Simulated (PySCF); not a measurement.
## A computed series [M(HCN)]3+

Computed with PySCF 2.14.0, PBE0, def2-SVP on the ligands, density fitting, scalar-relativistic core potentials, no spin-orbit coupling, vacuum. Each member is relaxed from one template within its symmetry. Distances are means of the shortest metal–ligand contacts, charges and spins Mulliken's; removal energies are rigid, with the ligand's formal charge and no counterpoise, so too large; for an anion taken off a cation in vacuum most of it is the attraction of opposite charges, and multiply charged cations can part far more cheaply with an electron moved from ligand to metal. lcecp potentials hold a fixed number of 4f electrons in the core, out of states, spins and gaps.

```csv
metal,basis on the metal,point group,M–HCN (Å),charge on M (e),removal of one HCN (eV),"strongest infrared band, degenerate modes summed (cm⁻¹)",unstable modes (below −25 cm⁻¹)
La,def2-SVP with ECP46,C∞v,2.377,2.54,4.96,2160,0
Nd,lcecp-1-SVP with ECP49,C∞v,2.282,2.52,5.43,2144,0
Eu,lcecp-1-SVP with ECP52,C∞v,2.249,2.51,5.59,2144,0
Dy,lcecp-1-SVP with ECP55,C∞v,2.206,2.50,5.85,2142,0
Lu,def2-SVP with ECP28,C∞v,2.106,2.55,6.48,2134,0
Ac,Stuttgart RSC 1997 with ECP60,C∞v,2.445,2.59,4.57,2172,0
```

**Question.** A further member has point group C∞v, M–HCN (Å) 2.166, charge on M (e) 2.48, removal of one HCN (eV) 6.10, strongest infrared band, degenerate modes summed (cm⁻¹) 2140, unstable modes (below −25 cm⁻¹) 0. Which metal is it?

**Answer.** Tm, lcecp-1-SVP with ECP58. This is one of several that fit.

From Nd to Tm the M–HCN distance shrinks by 0.12 Å, the lanthanide contraction, and the energy to remove one HCN rises by 0.68 eV.

One start shape was tried for each, so a minimum needn't be the lowest isomer.

Run times: 28 timed runs behind this (inputs of 4 atoms) took 0.1 to 74 s of wall time each (median 16 s), on 2 threads of various Arm Neoverse and Intel Xeon processors. The hosts were shared with other jobs.
